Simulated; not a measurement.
Relaxation of SnH4 (start shape: tetrahedral). Method: frozen-core CCSD(T)/def2-TZVP with def2 ECPs, restricted as run.

Input:
```yaml
crystal:
  periodic: [false, false, false]
  atoms:
    - { symbol: Sn, position_ang: [0.0, 0.0, 0.0] }
    - { symbol: H, position_ang: [0.0, 0.0, 1.7458] }
    - { symbol: H, position_ang: [1.646, 0.0, -0.5819] }
    - { symbol: H, position_ang: [-0.823, 1.4255, -0.5819] }
    - { symbol: H, position_ang: [-0.823, -1.4255, -0.5819] }
basis:
  gaussian: { orbitals: def2-TZVP }
correlation:
  method: ccsd_t
scf:
  omitted_lower_state_checks: [cluster_reference, increment]
magnetization:
  spin_polarized: false
relax:
  f_tol: 0.004
  max_steps: 150
  escape_saddle: false
```

Output:

```
[...]
cycle   2  -9.64499283 eV  change   -3.1e-1 eV  update   2.3e-2  0.24 s
cycle   3  -9.67064397 eV  change   -2.6e-2 eV  update   9.2e-3  0.24 s
cycle   4  -9.66551432 eV  change    5.1e-3 eV  update   2.3e-3  0.25 s
cycle   5  -9.66525366 eV  change    2.6e-4 eV  update   5.6e-4  0.22 s
cycle   6  -9.66507893 eV  change    1.7e-4 eV  update   1.6e-4  0.24 s
cycle   7  -9.66507659 eV  change    2.3e-6 eV  update   3.2e-5  0.20 s
cycle   8  -9.66508602 eV  change   -9.4e-6 eV  update   8.1e-6  0.17 s
perturbative tasks: 0 of 1200
perturbative tasks: 60 of 1200
perturbative tasks: 120 of 1200
perturbative tasks: 180 of 1200
perturbative tasks: 240 of 1200
perturbative tasks: 300 of 1200
perturbative tasks: 360 of 1200
perturbative tasks: 420 of 1200
perturbative tasks: 480 of 1200
perturbative tasks: 540 of 1200
perturbative tasks: 600 of 1200
perturbative tasks: 660 of 1200
perturbative tasks: 720 of 1200
perturbative tasks: 780 of 1200
perturbative tasks: 840 of 1200
perturbative tasks: 900 of 1200
perturbative tasks: 960 of 1200
perturbative tasks: 1020 of 1200
perturbative tasks: 1080 of 1200
perturbative tasks: 1140 of 1200
perturbative correction -0.21097932 eV, -0.0077533471 hartree
the calculation of the forces begins
relax step   2: F+E_penalty+E_count = -5877.76553781 eV  Δ(F+E_penalty+E_count) = -2.099e-2 eV  max|allowed force component| = 6.124e-1 eV/Å  Δτ_max = 0.0870 Å  (33 SCF iters, accepted)
these checks for a lower state are left out or cut short: starts, cluster_reference, orbital_swaps, neighbouring_geometries, increment
integrals: 0.05 GiB planned
744 factors; integrals over basis functions are off by at most 3.8e-4 eV
mean field: 0.12 GiB planned
mean field evaluation 32: about -5867.9573 eV, gradient 2.2e-6 eV
mean field -5867.95730987 eV, -215.6434536933 hartree, gradient 2.2e-6 eV, S^2 0.000000; 0 other end points of the search recorded, 0 dependent functions left out
4 core orbitals not correlated
reference -5867.95730987 eV, -215.6434536933 hartree; 9, 9 occupied and 61, 61 virtual orbitals, 744 factors
densities: 0.25 GiB planned
second order -9.13567110 eV of doubles, -0.00000000 eV of singles
coupled cluster: 0.19 GiB planned
cycle   1  -9.29728296 eV  change   -1.6e-1 eV  update   7.8e-2  0.25 s
cycle   2  -9.61804024 eV  change   -3.2e-1 eV  update   2.4e-2  0.22 s
cycle   3  -9.64475764 eV  change   -2.7e-2 eV  update   9.5e-3  0.23 s
cycle   4  -9.63974806 eV  change    5.0e-3 eV  update   2.4e-3  0.22 s
cycle   5  -9.63948435 eV  change    2.6e-4 eV  update   5.7e-4  0.24 s
cycle   6  -9.63929611 eV  change    1.9e-4 eV  update   1.6e-4  0.23 s
cycle   7  -9.63929227 eV  change    3.8e-6 eV  update   3.3e-5  0.25 s
cycle   8  -9.63930210 eV  change   -9.8e-6 eV  update   8.5e-6  0.24 s
perturbative tasks: 0 of 1200
perturbative tasks: 60 of 1200
perturbative tasks: 120 of 1200
perturbative tasks: 180 of 1200
perturbative tasks: 240 of 1200
perturbative tasks: 300 of 1200
perturbative tasks: 360 of 1200
perturbative tasks: 420 of 1200
perturbative tasks: 480 of 1200
perturbative tasks: 540 of 1200
perturbative tasks: 600 of 1200
perturbative tasks: 660 of 1200
perturbative tasks: 720 of 1200
perturbative tasks: 780 of 1200
perturbative tasks: 840 of 1200
perturbative tasks: 900 of 1200
perturbative tasks: 960 of 1200
perturbative tasks: 1020 of 1200
perturbative tasks: 1080 of 1200
perturbative tasks: 1140 of 1200
perturbative correction -0.21405812 eV, -0.0078664907 hartree
the calculation of the forces begins
relax step   3: F+E_penalty+E_count = -5877.81067009 eV  Δ(F+E_penalty+E_count) = -4.513e-2 eV  max|allowed force component| = 4.512e-2 eV/Å  Δτ_max = 0.0351 Å  (32 SCF iters, accepted)
these checks for a lower state are left out or cut short: starts, cluster_reference, orbital_swaps, neighbouring_geometries, increment
integrals: 0.05 GiB planned
744 factors; integrals over basis functions are off by at most 3.8e-4 eV
mean field: 0.12 GiB planned
mean field -5867.95926208 eV, -215.6435254358 hartree, gradient 2.1e-6 eV, S^2 0.000000; 0 other end points of the search recorded, 0 dependent functions left out
4 core orbitals not correlated
reference -5867.95926208 eV, -215.6435254358 hartree; 9, 9 occupied and 61, 61 virtual orbitals, 744 factors
densities: 0.25 GiB planned
second order -9.13180649 eV of doubles, -0.00000000 eV of singles
coupled cluster: 0.19 GiB planned
cycle   1  -9.29452787 eV  change   -1.6e-1 eV  update   7.8e-2  0.28 s
cycle   2  -9.61595488 eV  change   -3.2e-1 eV  update   2.4e-2  0.22 s
cycle   3  -9.64277514 eV  change   -2.7e-2 eV  update   9.5e-3  0.20 s
cycle   4  -9.63777534 eV  change    5.0e-3 eV  update   2.4e-3  0.20 s
cycle   5  -9.63751113 eV  change    2.6e-4 eV  update   5.7e-4  0.21 s
cycle   6  -9.63732207 eV  change    1.9e-4 eV  update   1.6e-4  0.21 s
cycle   7  -9.63731795 eV  change    4.1e-6 eV  update   3.4e-5  0.24 s
cycle   8  -9.63732780 eV  change   -9.9e-6 eV  update   8.5e-6  0.23 s
perturbative tasks: 0 of 1200
perturbative tasks: 60 of 1200
perturbative tasks: 120 of 1200
perturbative tasks: 180 of 1200
perturbative tasks: 240 of 1200
perturbative tasks: 300 of 1200
perturbative tasks: 360 of 1200
perturbative tasks: 420 of 1200
perturbative tasks: 480 of 1200
perturbative tasks: 540 of 1200
perturbative tasks: 600 of 1200
perturbative tasks: 660 of 1200
perturbative tasks: 720 of 1200
perturbative tasks: 780 of 1200
perturbative tasks: 840 of 1200
perturbative tasks: 900 of 1200
perturbative tasks: 960 of 1200
perturbative tasks: 1020 of 1200
perturbative tasks: 1080 of 1200
perturbative tasks: 1140 of 1200
perturbative correction -0.21435273 eV, -0.0078773177 hartree
the calculation of the forces begins
relax step   4: F+E_penalty+E_count = -5877.81094261 eV  Δ(F+E_penalty+E_count) = -2.725e-4 eV  max|allowed force component| = 2.132e-4 eV/Å  Δτ_max = 0.0030 Å  (32 SCF iters, accepted)
these checks for a lower state are left out or cut short: cluster_reference, increment
integrals: 0.05 GiB planned
744 factors; integrals over basis functions are off by at most 3.8e-4 eV
mean field: 0.12 GiB planned
mean field -5867.95926208 eV, -215.6435254358 hartree, gradient 2.1e-6 eV, S^2 0.000000; 1 other end points of the search recorded, 0 dependent functions left out
4 core orbitals not correlated
reference -5867.95926208 eV, -215.6435254358 hartree; 9, 9 occupied and 61, 61 virtual orbitals, 744 factors
densities: 0.25 GiB planned
second order -9.13180649 eV of doubles, -0.00000000 eV of singles
coupled cluster: 0.19 GiB planned
cycle   1  -9.29452787 eV  change   -1.6e-1 eV  update   7.8e-2  0.23 s
cycle   2  -9.61595490 eV  change   -3.2e-1 eV  update   2.4e-2  0.19 s
cycle   3  -9.64277514 eV  change   -2.7e-2 eV  update   9.5e-3  0.19 s
cycle   4  -9.63777535 eV  change    5.0e-3 eV  update   2.4e-3  0.21 s
cycle   5  -9.63751114 eV  change    2.6e-4 eV  update   5.7e-4  0.20 s
cycle   6  -9.63732204 eV  change    1.9e-4 eV  update   1.6e-4  0.19 s
cycle   7  -9.63731796 eV  change    4.1e-6 eV  update   3.3e-5  0.20 s
cycle   8  -9.63732780 eV  change   -9.8e-6 eV  update   8.5e-6  0.23 s
perturbative tasks: 0 of 1200
perturbative tasks: 60 of 1200
perturbative tasks: 120 of 1200
perturbative tasks: 180 of 1200
perturbative tasks: 240 of 1200
perturbative tasks: 300 of 1200
perturbative tasks: 360 of 1200
perturbative tasks: 420 of 1200
perturbative tasks: 480 of 1200
perturbative tasks: 540 of 1200
perturbative tasks: 600 of 1200
perturbative tasks: 660 of 1200
perturbative tasks: 720 of 1200
perturbative tasks: 780 of 1200
perturbative tasks: 840 of 1200
perturbative tasks: 900 of 1200
perturbative tasks: 960 of 1200
perturbative tasks: 1020 of 1200
perturbative tasks: 1080 of 1200
perturbative tasks: 1140 of 1200
perturbative correction -0.21435273 eV, -0.0078773176 hartree
the calculation of the forces begins
Total energy: -5877.81094261 eV, -216.0055680175 hartree
Atom 0 at     0.000002    -0.000000     0.000029 Å, force    -0.000010     0.000000    -0.000043 eV/Å
Atom 1 at     0.000000     0.000000     1.696952 Å, force     0.000003    -0.000000    -0.000213 eV/Å
Atom 2 at     1.599869     0.000000    -0.565626 Å, force    -0.000158    -0.000000     0.000086 eV/Å
Atom 3 at    -0.799936     1.385522    -0.565627 Å, force     0.000083    -0.000121     0.000085 eV/Å
Atom 4 at    -0.799936    -1.385522    -0.565627 Å, force     0.000083     0.000121     0.000085 eV/Å
Dipole moment:     0.000002     0.000000     0.000010 e Å
Checks for a lower state left out: cluster_reference, increment
```

Vibrations at the relaxed geometry, end of the output:

```
perturbative tasks: 660 of 1200
perturbative tasks: 720 of 1200
perturbative tasks: 780 of 1200
perturbative tasks: 840 of 1200
perturbative tasks: 900 of 1200
perturbative tasks: 960 of 1200
perturbative tasks: 1020 of 1200
perturbative tasks: 1080 of 1200
perturbative tasks: 1140 of 1200
perturbative correction -0.21437327 eV, -0.0078780723 hartree
the calculation of the forces begins
Total energy: -5877.81094252 eV, -216.0055680144 hartree
Atom 0 at     0.000002     0.000000     0.000029 Å, force    -0.000009     0.000000    -0.000043 eV/Å
Atom 1 at     0.000000     0.000000     1.696952 Å, force     0.000003    -0.000000    -0.000214 eV/Å
Atom 2 at     1.599869     0.000000    -0.565626 Å, force    -0.000158     0.000000     0.000086 eV/Å
Atom 3 at    -0.799936     1.385522    -0.565627 Å, force     0.000082    -0.000121     0.000085 eV/Å
Atom 4 at    -0.799936    -1.385522    -0.565627 Å, force     0.000082     0.000121     0.000085 eV/Å
Dipole moment:     0.000002     0.000000     0.000010 e Å
Vibrations: 692.55 692.56 692.56 762.22 762.23 1999.07 1999.07 1999.07 2002.26 cm⁻¹, zero-point energy 0.719206 eV
Checks for a lower state left out: cluster_reference, increment
```

Outcome: the intended bonds are there, in a shape that is tetrahedral; minimum. Frozen orbitals beyond the core potentials: 4. Bonds are judged by distance (1.2 times the sum of covalent radii, 1.32 for bridging hydrogen, 1.5 where pieces are held stiffly; atoms across a flat four-ring of two O, N, S or halogen bridges, and doubly bridged s-block atoms, are not joined).
